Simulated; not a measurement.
Species: Li II. Configuration: [He].

All-electron calculation, Dirac Kohn-Sham, BLYP, spin-unpolarised, spherical densities, finite nucleus; Fermi nuclear charge, rms radius 2.444 fm. Program: a radial shooting solver on a logarithmic mesh with Libxc functionals.

Energy parts (eV):
| part | energy |
|---|---|
| total | -198.106 |
| kinetic | 197.035 |
| electron-nucleus | -438.567 |
| Hartree | 89.297 |
| exchange-correlation | -45.870 |

Orbitals (lengths in bohr, moments of r in powers of bohr; <r^-3> diverges for s and p1/2; r(max) is where P^2 peaks):
orbital  occ.  eigenvalue (eV)  <r^-3>  r(max)
1s1/2       2         -60.7186       -  0.3595

The highest occupied level is 1s1/2 at -60.719 eV. The electron density at the nucleus is 14.05 e/bohr^3. The density falls to 0.001 e/bohr^3 at r = 1.86 bohr. For comparison, the ionisation energy in NIST's Atomic Spectra Database is 75.640 eV (theoretical). In exact Kohn-Sham theory the highest level is minus the ionisation energy, but local and semilocal functionals leave it too shallow, through self-interaction and a potential that decays too fast; potentials with the right tail come closer. Summed over all electrons, <r^2> = 0.9205 bohr^2, which gives a Langevin (diamagnetic) susceptibility term of -0.729 x 10^-6 cm^3/mol.

Time and hardware: the calculation behind this took 0.03 s on one thread (processor not recorded).
